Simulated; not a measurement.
A structure relaxed at r2SCAN-D4/def2-SVP, charge 0, singlet:

```xyz
21

C     2.6328    0.5384   -2.5288
C    -0.4117    1.1470   -0.1913
C    -0.7131   -0.1011    0.6638
C    -1.9218    0.1567    1.5772
C    -1.0219   -1.2926   -0.2534
C     0.5077   -0.4403    1.5301
Zn    1.1138    0.8543   -1.3679
H     2.4407   -0.2865   -3.2362
H     3.5369    0.2721   -1.9547
H     2.8786    1.4317   -3.1284
H    -0.2232    2.0149    0.4704
H    -1.3064    1.4150   -0.7866
H    -1.7287    1.0069    2.2520
H    -2.1557   -0.7241    2.2001
H    -2.8180    0.3982    0.9823
H    -1.8779   -1.0739   -0.9134
H    -0.1555   -1.5325   -0.8982
H    -1.2627   -2.2000    0.3261
H     1.3890   -0.6698    0.9021
H     0.7766    0.4051    2.1852
H     0.3206   -1.3195    2.1696
```

**Question.** Give its formula, name or SMILES and point group.

**Answer.** ZnMeNp (C6H14Zn). Point group Cs (tolerance 0.1 Å).

**Question.** Summarise the bond lengths by kind (pairs closer than 1.2 times the sum of covalent radii, bridged metal pairs left out).

**Answer.** 4 × C–C 1.53 to 1.54 Å; 2 × C–Zn 1.94 to 1.95 Å; 14 × C–H 1.10 to 1.11 Å. The metal has 2 neighbours: C 1.94 Å, C 1.95 Å.

Timing: the r2SCAN-D4/def2-SVP relaxation behind this (21 atoms in its input) took 29 s (wall time) on 4 threads of Arm Neoverse V2. The command was `dft run in.yaml --threads 4 --pin off --events-out ev --progress --plain --max-ram 4787MiB`. The host was shared with other jobs. The program was a development build.
